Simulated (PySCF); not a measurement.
Isomers of C6H13FOSi2, mass 176.049 u with the commonest isotopes. Theory: PBE0/pcSseg-1 in PySCF (dipole) on a GFN2-xTB geometry, gas phase. One conformer each, none proved a minimum here; rigid rotors.

**Question.** Order these by rotational constant A, smallest first.
A. `[CH3:1][O:2]/[C:3]([SiH3:4])=[C:5](/[F:6])[SiH2:7][CH:8]1[CH2:9][CH2:10]1` with C1–O2–C3–Si4 -19°, C3–C5–Si7–C8 69°, C5–Si7–C8–C9 -163°
B. `[CH:1]#[C:2][C@@H:3]([F:4])[CH2:5][C@H:6]([SiH3:7])[CH2:8][O:9][SiH3:10]` with C2–C3–C5–C6 180°, C3–C5–C6–Si7 -62°, C5–C6–C8–O9 82°, C6–C8–O9–Si10 -139°
C. `[CH3:1][SiH2:2][C:3](=[O:4])[C@@H:5]1[CH2:6][CH2:7][SiH2:8][C@H:9]1[F:10]` with C1–Si2–C3–O4 -5°, Si2–C3–C5–C6 -96°, C3–C5–C6–C7 -63°, C5–C6–C7–Si8 -32°, C6–C7–Si8–C9 6°, C7–Si8–C9–F10 -95°
D. `[CH2:1]=[CH:2][Si@@H:3]1[C@@H:4]([CH2:5][F:6])[CH2:7][Si@@H:8]1[O:9][CH3:10]` with C1–C2–Si3–C4 -141°, Si3–C4–C5–F6 175°, C7–Si8–O9–C10 81°, C2–Si3–C4–C5 134°, Si3–C4–C7–Si8 -14°, C4–C7–Si8–O9 118°, C2–Si3–Si8–C7 98°
E. `[CH3:1][CH:2]([CH3:3])[Si@@H:4]([F:5])[C@H:6]1[O:7][CH:8]=[CH:9][SiH2:10]1` with C1–C2–Si4–F5 -23°, C2–Si4–C6–O7 173°

**Answer.** D (964.5 MHz), B (1388 MHz), A (1471 MHz), E (1608 MHz), C (1804 MHz).

**Question.** Order these by dipole moment, smallest first.
A. `[CH3:1][SiH2:2][C:3](=[O:4])[C@@H:5]1[CH2:6][CH2:7][SiH2:8][C@H:9]1[F:10]` with C1–Si2–C3–O4 -5°, Si2–C3–C5–C6 -96°, C3–C5–C6–C7 -63°, C5–C6–C7–Si8 -32°, C6–C7–Si8–C9 6°, C7–Si8–C9–F10 -95°
B. `[CH3:1][O:2]/[C:3]([SiH3:4])=[C:5](/[F:6])[SiH2:7][CH:8]1[CH2:9][CH2:10]1` with C1–O2–C3–Si4 -19°, C3–C5–Si7–C8 69°, C5–Si7–C8–C9 -163°
C. `[CH3:1][CH:2]([CH3:3])[Si@@H:4]([F:5])[C@@H:6]1[O:7][CH:8]=[CH:9][SiH2:10]1` with C1–C2–Si4–F5 48°, C2–Si4–C6–O7 64°
D. `[CH:1]#[C:2][C@@H:3]([F:4])[CH2:5][C@H:6]([SiH3:7])[CH2:8][O:9][SiH3:10]` with C2–C3–C5–C6 180°, C3–C5–C6–Si7 -62°, C5–C6–C8–O9 82°, C6–C8–O9–Si10 -139°
E. `[CH3:1][CH:2]([CH3:3])[Si@@H:4]([F:5])[C@H:6]1[O:7][CH:8]=[CH:9][SiH2:10]1` with C1–C2–Si4–F5 -23°, C2–Si4–C6–O7 173°
F. `[CH2:1]=[CH:2][Si@@H:3]1[C@@H:4]([CH2:5][F:6])[CH2:7][Si@@H:8]1[O:9][CH3:10]` with C1–C2–Si3–C4 -141°, Si3–C4–C5–F6 175°, C7–Si8–O9–C10 81°, C2–Si3–C4–C5 134°, Si3–C4–C7–Si8 -14°, C4–C7–Si8–O9 118°, C2–Si3–Si8–C7 98°

**Answer.** C (1.58 D), E (1.92 D), D (2.17 D), F (2.34 D), B (2.54 D), A (2.96 D).

**Question.** Order these by rotational constant C, smallest first.
A. `[CH3:1][O:2][C@@H:3]1[CH:4]=[C:5]([SiH2:6][CH3:7])[C@@H:8]([F:9])[SiH2:10]1` with C1–O2–C3–C4 -64°, C4–C5–Si6–C7 -137°, O2–C3–C4–C5 -92°, C4–C5–C8–F9 -141°, C5–C8–Si10–C3 23°, O2–C3–Si10–C8 95°
B. `[CH3:1][CH:2]([CH3:3])[Si@@H:4]([F:5])[C@@H:6]1[O:7][CH:8]=[CH:9][SiH2:10]1` with C1–C2–Si4–F5 48°, C2–Si4–C6–O7 64°
C. `[CH:1]#[C:2][C@@H:3]([F:4])[CH2:5][C@H:6]([SiH3:7])[CH2:8][O:9][SiH3:10]` with C2–C3–C5–C6 180°, C3–C5–C6–Si7 -62°, C5–C6–C8–O9 82°, C6–C8–O9–Si10 -139°
D. `[CH3:1][SiH2:2][CH2:3][C@@H:4]1[CH2:5][C:6](=[O:7])[SiH2:8][C@H:9]1[F:10]` with C1–Si2–C3–C4 98°, Si2–C3–C4–C5 -59°, C3–C4–C5–C6 -70°, C4–C5–C6–O7 146°, C5–C6–Si8–C9 9°, C6–Si8–C9–F10 -99°
E. `[CH3:1][O:2]/[C:3]([SiH3:4])=[C:5](/[F:6])[SiH2:7][CH:8]1[CH2:9][CH2:10]1` with C1–O2–C3–Si4 -19°, C3–C5–Si7–C8 69°, C5–Si7–C8–C9 -163°
F. `[CH2:1]=[CH:2][Si@@H:3]1[C@@H:4]([CH2:5][F:6])[CH2:7][Si@@H:8]1[O:9][CH3:10]` with C1–C2–Si3–C4 -141°, Si3–C4–C5–F6 175°, C7–Si8–O9–C10 81°, C2–Si3–C4–C5 134°, Si3–C4–C7–Si8 -14°, C4–C7–Si8–O9 118°, C2–Si3–Si8–C7 98°
G. `[CH3:1][SiH2:2][C:3](=[O:4])[C@@H:5]1[CH2:6][CH2:7][SiH2:8][C@H:9]1[F:10]` with C1–Si2–C3–O4 -5°, Si2–C3–C5–C6 -96°, C3–C5–C6–C7 -63°, C5–C6–C7–Si8 -32°, C6–C7–Si8–C9 6°, C7–Si8–C9–F10 -95°

**Answer.** C (409.2 MHz), F (447.3 MHz), E (461.9 MHz), A (502.4 MHz), D (528.7 MHz), G (543.3 MHz), B (594.5 MHz).

```csv
SMILES,point group,Ia (u·Å²),Ib (u·Å²),Ic (u·Å²),κ,μa (D),μb (D),μc (D)
CO/C([SiH3])=C(/F)[SiH2]C1CC1,C1,343.67,862.21,1094.24,-0.75,0.42,2.50,0.06
C[SiH2]C(=O)[C@@H]1CC[SiH2][C@H]1F,C1,280.11,864.05,930.26,-0.93,2.75,0.28,1.05
C#C[C@@H](F)C[C@H]([SiH3])CO[SiH3],C1,364.21,1041.94,1235.17,-0.84,1.25,1.75,0.29
CC(C)[Si@@H](F)[C@@H]1OC=C[SiH2]1,C1,360.96,709.66,850.02,-0.71,0.66,1.39,0.37
CC(C)[Si@@H](F)[C@H]1OC=C[SiH2]1,C1,314.33,767.94,842.00,-0.89,0.79,1.34,1.13
C=C[Si@@H]1[C@@H](CF)C[Si@@H]1OC,C1,523.98,711.60,1129.97,0.02,2.30,0.40,0.03
CO[C@@H]1C=C([SiH2]C)[C@@H](F)[SiH2]1,C1,361.21,785.19,1005.91,-0.69,1.16,1.72,0.05
C[SiH2]C[C@@H]1CC(=O)[SiH2][C@H]1F,C1,358.65,761.09,955.83,-0.69,0.47,1.54,1.30
```

Run times: 8 timed runs behind this (PBE0/pcSseg-1 NMR shielding; inputs of 23 atoms) took 88 s to 2.5 min of wall time each (median 2.1 min), on one thread of Arm Neoverse N1 or Arm Neoverse V1. The hosts were shared, so the times are rough.
